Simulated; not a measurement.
Values are calculated unless marked as measured or tabulated.
Neutral radium, 88 electrons, occupied as [Rn] 7s1 6d1 (not the ground configuration). Level of theory: Dirac Kohn-Sham, PBE, spin-unpolarised, spherical densities, point nucleus; open shells are shared between the two j in proportion to 2j + 1 (a radial shooting solver on a logarithmic mesh with Libxc functionals).

Normalised radial functions P(r) = r R(r) (large component), r in bohr:

r	7p1/2	6d5/2
0.002216	0.0040	0.0000
0.0031	0.0057	0.0001
0.004339	0.0082	0.0001
0.00612	0.0119	0.0004
0.008564	0.0170	0.0009
0.01208	0.0238	0.0022
0.0169	0.0310	0.0052
0.02384	0.0361	0.0117
0.03337	0.0334	0.0238
0.04669	0.0166	0.0436
0.06586	-0.0163	0.0686
0.09216	-0.0467	0.0819
0.13	-0.0397	0.0555
0.1819	0.0191	-0.0231
0.2546	0.0707	-0.1056
0.3591	0.0250	-0.0907
0.5025	-0.0814	0.0486
0.7088	-0.0884	0.1822
0.9918	0.0537	0.1368
1.388	0.1758	-0.0830
1.958	0.1101	-0.3320
2.74	-0.1130	-0.4616
3.864	-0.3411	-0.4574
5.407	-0.4342	-0.3687
7.628	-0.3496	-0.2293
10.67	-0.1864	-0.1067
14.94	-0.0602	-0.0327
21.07	-0.0099	-0.0055

7p1/2 (empty): eigenvalue -1.230 eV, 5 radial nodes at r = 0.0564, 0.166, 0.389, 0.891, 2.35 bohr, <r> = 6.58 bohr, 90 % of the charge inside 9.88 bohr. 6d5/2: eigenvalue -1.047 eV, 3 radial nodes at r = 0.167, 0.455, 1.24 bohr, <r> = 4.68 bohr, 90 % of the charge inside 7.70 bohr.

The calculation behind this needed 0.32 s (wall time) on one thread (processor not recorded).
